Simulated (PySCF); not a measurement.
Heteroatom series: thiophene-heterole dimer. Gas-phase values, no solvent. One relaxed conformer stands for each flexible species; it need not be the lowest. Strings in code marks are SMILES.

Calculation: PBE-D3(BJ)/def2-TZVP // PBE0-D3(BJ)/def2-SVP run with PySCF 2.14.0. Excitations are Tamm–Dancoff values on a coarser integration grid. The basis has no diffuse functions, so Rydberg states are missing or too high.

| species | S1 oscillator strength | LUMO (eV) | brightest of the four lowest singlets (TDA) (eV) |
|---|---|---|---|
| E = [Se] (`c1ccsc1-c1ccc[se]1` (S–C–C–Se torsion 180°)) | 0.524 | -2.21 | 3.88 |
| E = [GeH2] (`C1=[CH][GeH2][C](c2cccs2)=C1` (Ge–C–C–S torsion 180°)) | 0.467 | -2.66 | 3.47 |
| E = C(=C) (`C=C1C=CC=C1c1cccs1` (C–C–C–S torsion 143°)) | 0.078 | -2.97 | 4.15 |
| E = B(C) (`CB1C=CC=C1c1cccs1` (C–C–C–S torsion 5°)) | 0.097 | -3.55 | 1.95 |
